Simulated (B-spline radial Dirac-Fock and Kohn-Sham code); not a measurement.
**How the binding energies of Es⁴⁺ add up**

System: einsteinium as Es⁴⁺ in the configuration 1s2 2s2 2p6 3s2 3p6 3d10 4s2 4p6 4d10 4f14 5s2 5p6 5d10 5f9 6s2 6p6, inside a Watson sphere of charge -4 and radius 2.4 Å (a model of the Madelung potential; inside it an electron's potential energy is raised by 24.0 eV); nuclear rms radius 5.8505 fm (A = 252).

Input file task.json (cfg lists n, l and occupation; rrms is the nuclear radius in fm):

```json
{"items": [{
  "Z": 99,
  "q": 4,
  "cfg": [[1, 0, 2], [2, 0, 2], [2, 1, 6], [3, 0, 2], [3, 1, 6], [3, 2, 10], [4, 0, 2], [4, 1, 6], [4, 2, 10], [4, 3, 14], [5, 0, 2], [5, 1, 6], [5, 2, 10], [5, 3, 9], [6, 0, 2], [6, 1, 6]],
  "A": 252,
  "rrms": 5.8505,
  "watson": [-4, 2.4],
  "do": ["binding"]
}]}
```

Command: `python xray_run.py task.json out`

Method: multi-electron Dirac-Fock with separately optimised hole states, Breit and Lamb-shift corrections added in first order. Computed with an atomic code on a B-spline grid. The model has no electron correlation. Energies are counted from the vacuum level.

All terms are in eV, carry their sign (relaxation lowers the binding energy) and add up to the binding energy; ⟨r⟩ is the mean radius of the orbital in the initial state.

| subshell | −ε (Koopmans) | relaxation | Breit | QED | binding energy | ⟨r⟩ (bohr) |
| --- | --- | --- | --- | --- | --- | --- |
| K (1s) | 139492.5 | -111.98 | -622.28 | -333.71 | 138424.5 | 0.012 |
| L1 (2s) | 27030.2 | -66.99 | -80.38 | -58.03 | 26824.8 | 0.050 |
| L2 (2p1/2) | 26110.3 | -73.42 | -133.28 | -6.79 | 25896.8 | 0.040 |
| L3 (2p3/2) | 20555.8 | -65.69 | -66.63 | -8.07 | 20415.5 | 0.052 |
| M1 (3s) | 7090.4 | -38.46 | -16.43 | -13.60 | 7021.9 | 0.131 |
| M2 (3p1/2) | 6669.8 | -40.28 | -27.57 | -2.02 | 6599.9 | 0.123 |
| M3 (3p3/2) | 5353.7 | -36.00 | -12.87 | -2.24 | 5302.6 | 0.143 |
| M4 (3d3/2) | 4703.2 | -40.03 | -11.84 | 0.88 | 4652.3 | 0.123 |
| M5 (3d5/2) | 4450.2 | -38.68 | -7.85 | 0.27 | 4403.9 | 0.129 |
| N1 (4s) | 1948.0 | -18.54 | -3.95 | -3.71 | 1921.8 | 0.284 |
| N2 (4p1/2) | 1752.6 | -18.81 | -6.75 | -0.47 | 1726.6 | 0.281 |
| N3 (4p3/2) | 1392.9 | -16.56 | -2.67 | -0.55 | 1373.1 | 0.318 |
| N4 (4d3/2) | 1085.1 | -17.01 | -2.11 | 0.27 | 1066.2 | 0.312 |
| N5 (4d5/2) | 1020.5 | -16.38 | -1.12 | 0.11 | 1003.1 | 0.323 |
| N6 (4f5/2) | 614.8 | -17.59 | -0.18 | 0.26 | 597.3 | 0.307 |
| N7 (4f7/2) | 597.2 | -17.24 | 0.27 | 0.20 | 580.4 | 0.312 |
| O1 (5s) | 481.0 | -7.64 | -0.93 | -0.97 | 471.5 | 0.582 |
| O2 (5p1/2) | 398.7 | -7.33 | -1.56 | -0.09 | 389.7 | 0.601 |
| O3 (5p3/2) | 307.0 | -6.05 | -0.51 | -0.11 | 300.4 | 0.677 |
| O4 (5d3/2) | 183.7 | -5.25 | -0.29 | 0.08 | 178.2 | 0.743 |
| O5 (5d5/2) | 169.6 | -4.89 | -0.08 | 0.04 | 164.7 | 0.770 |
| O6,7 (5f) | 34.42 | -2.79 | 0.12 | 0.04 | 31.80 | 1.053 |
| P1 (6s) | 90.34 | -1.35 | -0.18 | -0.21 | 88.61 | 1.266 |
| P2 (6p1/2) | 62.36 | -1.16 | -0.28 | -0.01 | 60.90 | 1.376 |
| P3 (6p3/2) | 45.10 | -0.73 | -0.07 | -0.01 | 44.29 | 1.590 |

For the deepest level, K (1s), the Breit terms make up -0.450 % of the binding energy, QED -0.241 % and orbital relaxation -0.081 %.

Spin-orbit splittings: 2p 5481.4 eV, 3p 1297.3 eV, 3d 248.3 eV, 4p 353.5 eV, 4d 63.13 eV, 4f 16.86 eV, 5p 89.40 eV, 5d 13.52 eV.
